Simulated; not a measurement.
Total energies of C3H10AlN, SMILES `C[CH](C)[AlH][NH2]`.

```xyz
15

C    -0.579    1.388   -0.251
C    -0.738   -0.096    0.073
C    -1.198   -0.884   -1.156
Al    0.871   -0.895    0.877
N     2.278    0.125    1.217
H     0.205    1.553   -0.997
H    -1.504    1.811   -0.663
H    -0.317    1.978    0.632
H    -1.527   -0.193    0.834
H    -0.467   -0.823   -1.970
H    -1.351   -1.944   -0.937
H    -2.143   -0.492   -1.552
H     0.994   -2.438    1.238
H     3.140   -0.204    1.622
H     2.336    1.113    1.033
```

Charge 0, multiplicity 1. The structure was optimised at the PBE0-D4/def2-TZVP level. It is one conformer, not always the lowest. Basis def2-TZVPP.

RPA on PBE orbitals: Hartree–Fock energy of these orbitals -415.85127 Eh, correlation -1.41369 Eh (frozen core).

| functional | energy without D4 (Eh) | D4 term (kJ/mol) |
| --- | --- | --- |
| HSE06 (plane-wave form) | -417.28159 | -22.0 |
| CAM-B3LYP | -417.53961 | -23.9 |

Problem. Give the same for LDA (SPW92), PBE, revPBE, BLYP, r2SCAN, B97M-V, PBE0, B3LYP, r2SCANh, r2SCAN0, BHLYP, LC-ωPBE, ωB97X-V, ωB97M-V, B2PLYP, PBE-QIDH. (Estimate.)

Solution. The calculation gave: 
| functional | energy without D4 (Eh) | D4 term (kJ/mol) |
| --- | --- | --- |
| LDA (SPW92) | -414.96759 | – |
| PBE | -417.24570 | -27.8 |
| revPBE | -417.51683 | -86.1 |
| BLYP | -417.53538 | -60.6 |
| r2SCAN | -417.49365 | -7.3 |
| B97M-V | -417.56939 | – |
| PBE0 | -417.29857 | -23.6 |
| B3LYP | -417.66520 | -44.4 |
| r2SCANh | -417.48530 | -7.7 |
| r2SCAN0 | -417.47379 | -8.4 |
| BHLYP | -417.52057 | -33.1 |
| LC-ωPBE | -417.44384 | – |
| ωB97X-V | -417.53972 | – |
| ωB97M-V | -417.51374 | – |
| B2PLYP | -417.35127 | – |
| PBE-QIDH | -417.19008 | – |

B3LYP takes the VWN-RPA correlation (the form of Gaussian; ORCA's B3LYP/G). HSE06 is the plane-wave form, built on full-range PBE exchange. The double hybrids freeze the cores in their second-order part.

LC-ωPBE has ω = 0.4 bohr⁻¹.

Wall-clock times of runs on this molecule (15 atoms): PBE0-D4/def2-TZVPP single point, 7 s; LC-wPBE/def2-TZVPP single point, 9.5 s; B97M-V/def2-TZVPP single point, 10 s; wB97M-V/def2-TZVPP single point, 17 s; PBE0-D4/def2-TZVP relaxation, 37 s; PBE0-D4/def2-TZVP vibrational analysis, 3.3 min. They ran on one NVIDIA H100 GPU, with 2 threads of AMD EPYC 7R13. The hosts and some GPUs were shared, and the program was a development build.
